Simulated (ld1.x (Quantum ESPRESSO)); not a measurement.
# Pseudopotential generation for Mn (Z = 25): PAW, LDA (PZ), non-relativistic.

```
Element                 : manganese (Mn)
Generator               : ld1.x (Quantum ESPRESSO) 7.5
Type                    : PAW
Functional              : LDA (PZ)
Relativity              : non-relativistic
Frozen core             : [Ne]
Valence charge          : 15
Reference configuration : 3s2 3p6 3d5 4s2 4p0
Partial waves           : 3s (bound): rcut 1.15, rcutus 1.30 bohr; 4s (bound): rcut 1.15, rcutus 1.30 bohr; 3p (bound): rcut 1.55, rcutus 1.75 bohr; 4p (bound, empty): rcut 1.55, rcutus 1.75 bohr; 3d (bound): rcut 1.35, rcutus 1.70 bohr; 3d channel at -0.15 Ry: rcut 1.35, rcutus 1.70 bohr
Local potential         : all-electron potential smoothed inside 1.20 bohr (lloc = -1)
Core correction         : Bessel-smoothed model core, default radius (core density twice the valence density)
Augmentation charge     : BESSEL, radius 1.10 bohr
```

All-electron outer shells of the reference configuration (LDA (PZ), non-relativistic, ld1.x):

| shell | level (eV) | outermost node (bohr) | outermost maximum (bohr) |
| --- | --- | --- | --- |
| 2p | -627.68 | – | 0.19 |
| 3s | -83.71 | 0.35 | 0.75 |
| 3p | -54.18 | 0.31 | 0.75 |
| 3d | -7.25 | – | 0.75 |
| 4s | -5.21 | 1.07 | 2.51 |
| 4p | -1.50 | 1.16 | 3.38 |

What the tests gave:

```json
{"Largest excitation error": "-98 meV (all-electron minus pseudo) for 3s2 3p6 3d4 4s0 4p0, out of 7 test configurations", "Lowest eigenvalue of the overlap operator": "-7.04 (p channel); it is negative, so in a basis up to 400 Ry S is not positive definite and the file is unfit for use"}
```

The ghost test of this file was not conclusive. Its overlap operator is not positive definite in a basis up to 400 Ry (lowest eigenvalue p -7.04), so the file is unfit for use: the generalised eigenproblem breaks down once the basis is large enough, and its test numbers describe a broken file.

Generation and tests took about 1.6 s on one core of a shared server CPU.
